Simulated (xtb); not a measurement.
xtb input (GFN1-xTB):

```bash
xtb mol.xyz --gfn 1 --sp --chrg 0 --uhf 1
```
mol.xyz:
```
3

Y      0.27805011     0.16573761     0.05928043
F     -1.03189510     0.77800633    -1.29326829
F     -0.17298869    -1.49620264     1.03638641
```

Output:

```
-----------------------------------------------------------
     |                   =====================                   |
     |                           x T B                           |
     |                   =====================                   |
     |                         S. Grimme                         |
     |          Mulliken Center for Theoretical Chemistry        |
     |                    University of Bonn                     |
      -----------------------------------------------------------

   xtb is free software: you can redistribute it and/or modify it under
   the terms of the GNU Lesser General Public License as published by
   the Free Software Foundation, either version 3 of the License, or
   (at your option) any later version.

   xtb is distributed in the hope that it will be useful,
   but WITHOUT ANY WARRANTY; without even the implied warranty of
   MERCHANTABILITY or FITNESS FOR A PARTICULAR PURPOSE.  See the
   GNU Lesser General Public License for more details.

   Cite this work as:
   * C. Bannwarth, E. Caldeweyher, S. Ehlert, A. Hansen, P. Pracht,
     J. Seibert, S. Spicher, S. Grimme, WIREs Comput. Mol. Sci., 2020, 11,
     e01493. DOI: 10.1002/wcms.1493

   for GFN2-xTB:
   * C. Bannwarth, S. Ehlert and S. Grimme., J. Chem. Theory Comput., 2019,
     15, 1652-1671. DOI: 10.1021/acs.jctc.8b01176
   for GFN1-xTB:
   * S. Grimme, C. Bannwarth, P. Shushkov, J. Chem. Theory Comput., 2017,
     13, 1989-2009. DOI: 10.1021/acs.jctc.7b00118
   for GFN0-xTB:
   * P. Pracht, E. Caldeweyher, S. Ehlert, S. Grimme, ChemRxiv, 2019, preprint.
     DOI: 10.26434/chemrxiv.8326202.v1
   for GFN-FF:
   * S. Spicher and S. Grimme, Angew. Chem. Int. Ed., 2020, 59, 15665-15673.
     DOI: 10.1002/anie.202004239

   for ALPB and GBSA implicit solvation:
   * S. Ehlert, M. Stahn, S. Spicher, S. Grimme, J. Chem. Theory Comput.,
     2021, 17, 4250-4261. DOI: 10.1021/acs.jctc.1c00471

   for ddCOSMO and CPCM-X implicit solvation:
   * M. Stahn, S. Ehlert, S. Grimme, J. Phys. Chem. A,
     2023, XX, XXXX-XXXX. DOI: 10.1021/acs.jpca.3c04382

   for DFT-D4:
   * E. Caldeweyher, C. Bannwarth and S. Grimme, J. Chem. Phys., 2017,
     147, 034112. DOI: 10.1063/1.4993215
   * E. Caldeweyher, S. Ehlert, A. Hansen, H. Neugebauer, S. Spicher,
     C. Bannwarth and S. Grimme, J. Chem. Phys., 2019, 150, 154122.
     DOI: 10.1063/1.5090222
   * E. Caldeweyher, J.-M. Mewes, S. Ehlert and S. Grimme, Phys. Chem. Chem. Phys.
     2020, 22, 8499-8512. DOI: 10.1039/D0CP00502A

   for sTDA-xTB:
   * S. Grimme and C. Bannwarth, J. Chem. Phys., 2016, 145, 054103.
     DOI: 10.1063/1.4959605

   in the mass-spec context:
   * V. Asgeirsson, C. Bauer and S. Grimme, Chem. Sci., 2017, 8, 4879.
[...]
   *** convergence criteria satisfied after 28 iterations ***

         #    Occupation            Energy/Eh            Energy/eV
      -------------------------------------------------------------
         1        2.0000           -0.7969872             -21.6871
       ...           ...                  ...                  ...
         3        2.0000           -0.5144681             -13.9994
         4        2.0000           -0.4936836             -13.4338
         5        2.0000           -0.4890713             -13.3083
         6        2.0000           -0.4837515             -13.1635
         7        2.0000           -0.4825681             -13.1313
         8        2.0000           -0.4820193             -13.1164
         9        1.0000           -0.3726272             -10.1397 (HOMO)
        10                         -0.3321005              -9.0369 (LUMO)
        11                         -0.3312301              -9.0132
        12                         -0.3290880              -8.9549
        13                         -0.3140531              -8.5458
        14                         -0.2921621              -7.9501
       ...                                ...                  ...
        17                          0.0834088               2.2697
      -------------------------------------------------------------
                  HL-Gap            0.0405267 Eh            1.1028 eV
             Fermi-level           -0.3899295 Eh          -10.6105 eV

 SCC (total)                   0 d,  0 h,  0 min,  0.008 sec
 SCC setup                      ...        0 min,  0.000 sec (  2.412%)
 Dispersion                     ...        0 min,  0.000 sec (  1.015%)
 classical contributions        ...        0 min,  0.000 sec (  0.521%)
 integral evaluation            ...        0 min,  0.001 sec ( 17.602%)
 iterations                     ...        0 min,  0.005 sec ( 59.057%)
 molecular gradient             ...        0 min,  0.001 sec ( 16.804%)
 printout                       ...        0 min,  0.000 sec (  2.215%)

         :::::::::::::::::::::::::::::::::::::::::::::::::::::
         ::                     SUMMARY                     ::
         :::::::::::::::::::::::::::::::::::::::::::::::::::::
         :: total energy             -11.292262141558 Eh    ::
         :: gradient norm              0.018830630499 Eh/a0 ::
         :: HOMO-LUMO gap              1.102788477730 eV    ::
         ::.................................................::
         :: SCC energy               -11.298478804690 Eh    ::
         :: -> electrostatic           0.111055107862 Eh    ::
         :: repulsion energy           0.006619247701 Eh    ::
         :: dispersion energy         -0.000402584570 Eh    ::
         :: halogen bond corr.         0.000000000000 Eh    ::
         :: add. restraining           0.000000000000 Eh    ::
         :: total charge              -0.000000000241 e     ::
         :::::::::::::::::::::::::::::::::::::::::::::::::::::

           -------------------------------------------------
          |                Property Printout                |
           -------------------------------------------------

    * Orbital Energies and Occupations

         #    Occupation            Energy/Eh            Energy/eV
Note: The following floating-point exceptions are signalling: IEEE_UNDERFLOW_FLAG IEEE_DENORMAL
normal termination of xtb
      -------------------------------------------------------------
         1        2.0000           -0.7969872             -21.6871
         2        2.0000           -0.7946882             -21.6246
         3        2.0000           -0.5144681             -13.9994
         4        2.0000           -0.4936836             -13.4338
         5        2.0000           -0.4890713             -13.3083
         6        2.0000           -0.4837515             -13.1635
         7        2.0000           -0.4825681             -13.1313
         8        2.0000           -0.4820193             -13.1164
         9        1.0000           -0.3726272             -10.1397 (HOMO)
        10                         -0.3321005              -9.0369 (LUMO)
        11                         -0.3312301              -9.0132
        12                         -0.3290880              -8.9549
        13                         -0.3140531              -8.5458
        14                         -0.2921621              -7.9501
        15                         -0.1462052              -3.9784
        16                         -0.0168109              -0.4574
        17                          0.0834088               2.2697
      -------------------------------------------------------------
                  HL-Gap            0.0405267 Eh            1.1028 eV
             Fermi-level           -0.3899295 Eh          -10.6105 eV

  Mulliken/CM5 charges         n(s)   n(p)   n(d)
     1Y     0.84935  1.17147   1.082  0.625  0.444
     2F    -0.42468 -0.58574   1.761  5.664  0.000
     3F    -0.42468 -0.58574   1.761  5.664  0.000

Wiberg/Mayer (AO) data.
largest (>0.10) Wiberg bond orders for each atom

 ---------------------------------------------------------------------------
     #   Z sym  total        # sym  WBO       # sym  WBO       # sym  WBO
 ---------------------------------------------------------------------------
     1  39 Y    1.903 --     2 F    0.952     3 F    0.952
     2   9 F    1.013 --     1 Y    0.952
     3   9 F    1.013 --     1 Y    0.952
 ---------------------------------------------------------------------------

Topologies differ in total number of bonds
Writing topology from bond orders to xtbtopo.mol

 dipole moment from electron density (au)
     X       Y       Z
   1.4806   0.8825   0.3157  total (Debye):    4.454

           -------------------------------------------------
          | TOTAL ENERGY              -11.292262141558 Eh   |
          | GRADIENT NORM               0.018830630499 Eh/α |
          | HOMO-LUMO GAP               1.102788477730 eV   |
           -------------------------------------------------

------------------------------------------------------------------------
------------------------------------------------------------------------
 total:
 SCF:
```
